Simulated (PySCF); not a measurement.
One formula, C4H9FOSi, several structures.

PySCF, B3LYP/def2-SVPD, density fitting, gas phase; each molecule at its own PBE0-D3(BJ)/def2-SVP geometry, one conformer. Singlet excitations by full TDDFT with frozen cores, triplets by Tamm–Dancoff TDDFT and ionisation energies by ΔSCF, from the lowest of the holes tried. 

Torsions of the conformers computed, which needn't be the lowest (atom-mapped SMILES):
- `[CH3:1][O:2][Si@@H:3]1[CH2:4][CH2:5][C@@H:6]1[F:7]`: C1–O2–Si3–C4 148°
- `[F:1][CH2:2][O:3][C@@H:4]1[CH2:5][CH2:6][SiH2:7]1`: F1–C2–O3–C4 -66°, C2–O3–C4–C5 176°
- `[CH2:1]=[C:2]([O:3][SiH3:4])[C@H:5]([CH3:6])[F:7]`: C1–C2–O3–Si4 -1°, C1–C2–C5–C6 116°

The conformers of `F[SiH]1CCOCC1`, `F[C@H]1C[SiH2]CCO1` and `C[C@@H]1C[C@H](F)[SiH2]O1` aren't listed.

Reference: `CO[Si@@H]1CC[C@@H]1F`, with HOMO energy -7.34 eV, LUMO energy 0.03 eV, lowest singlet excitation 6.29 eV, lowest triplet excitation 5.95 eV, mean polarisability 76.9 au and vertical ionisation energy 9.44 eV.

Changes against it:

| molecule | Δ electronic energy (kcal/mol) | Δ HOMO energy (eV) | Δ LUMO energy (eV) | Δ lowest singlet excitation (eV) | Δ lowest triplet excitation (eV) | Δ mean polarisability (au) | Δ vertical ionisation energy (eV) |
| --- | --- | --- | --- | --- | --- | --- | --- |
| C=C(O[SiH3])[C@H](C)F | -3.4 | +0.52 | -0.24 | -0.60 | -1.56 | +4.3 | -0.37 |
| F[C@H]1C[SiH2]CCO1 | -1.2 | -0.39 | +0.14 | +0.72 | +0.95 | +0.2 | +0.45 |
| C[C@@H]1C[C@H](F)[SiH2]O1 | -14.5 | -0.53 | -0.27 | +0.25 | +0.31 | -0.3 | +0.64 |

Rows whose labels were lost:

```tsv
row	Δ electronic energy (kcal/mol)	Δ HOMO energy (eV)	Δ LUMO energy (eV)	Δ lowest singlet excitation (eV)	Δ lowest triplet excitation (eV)	Δ mean polarisability (au)	Δ vertical ionisation energy (eV)
P	+24.8	+0.15	+0.06	+0.11	+0.02	+3.1	-0.09
Q	-38.8	-0.03	+0.15	+0.35	+0.57	-2.3	+0.16
```

Q: Which row belongs to which of `F[SiH]1CCOCC1` and `FCO[C@@H]1CC[SiH2]1`?

A: P = `FCO[C@@H]1CC[SiH2]1` and Q = `F[SiH]1CCOCC1`. P and Q are told apart most clearly by the electronic energy (+24.8 against -38.8 kcal/mol).

Q: Which row has the smallest HOMO–LUMO gap and which the largest, and does the HOMO or the LUMO shift more there?

A: Smallest, counted from the reference: `C=C(O[SiH3])[C@H](C)F`, -0.76 eV (HOMO +0.52, LUMO -0.24), the larger shift being that of the HOMO. Largest: `F[C@H]1C[SiH2]CCO1`, +0.53 eV (HOMO -0.39, LUMO +0.14), the larger shift being that of the HOMO.

Time and hardware: 6 timed runs behind this (TDDFT B3LYP/def2-SVPD; inputs of 16 atoms) needed 3.3 to 12 min of wall time each (median 7.6 min), on one thread of Arm Neoverse N1 or Intel Xeon at 2.5 GHz. The hosts were shared with other jobs.
